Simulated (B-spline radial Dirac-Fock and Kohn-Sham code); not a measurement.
Pu⁸¹⁺: eigenvalues, ΔSCF and the reference

System: Pu⁸¹⁺, configuration [Ne] 3s2 3p1.

The density-functional columns are spherical, spin-unpolarised Dirac-Kohn-Sham results without Breit or QED terms: −ε is minus the orbital energy of the initial state and ΔSCF the difference of two total energies. The reference in the last column comes from Dirac-Fock ΔSCF + Breit + QED. All numbers are from a B-spline atomic structure program, in eV; a selection of levels is shown. For the 1s level of heavy atoms much of the gap between ΔSCF and the reference is the Breit and QED part, -780.1 eV here; for other levels the error of the functional can be larger.

```
     level    LDA −ε  LDA ΔSCF  Dirac-Fock
    K (1s)  129895.8  130766.2    129980.6
   L1 (2s)   30639.6   30854.7     30853.7
L2 (2p1/2)   29985.6   30254.2     30103.9
L3 (2p3/2)   25615.9   25833.2     25777.9
   M1 (3s)   12446.8   12532.9     12492.4
 M2,3 (3p)   11409.0   11495.2     11474.8
```

Values without a named source are computed, but for edge energies of neutral atoms, which are taken from tables.
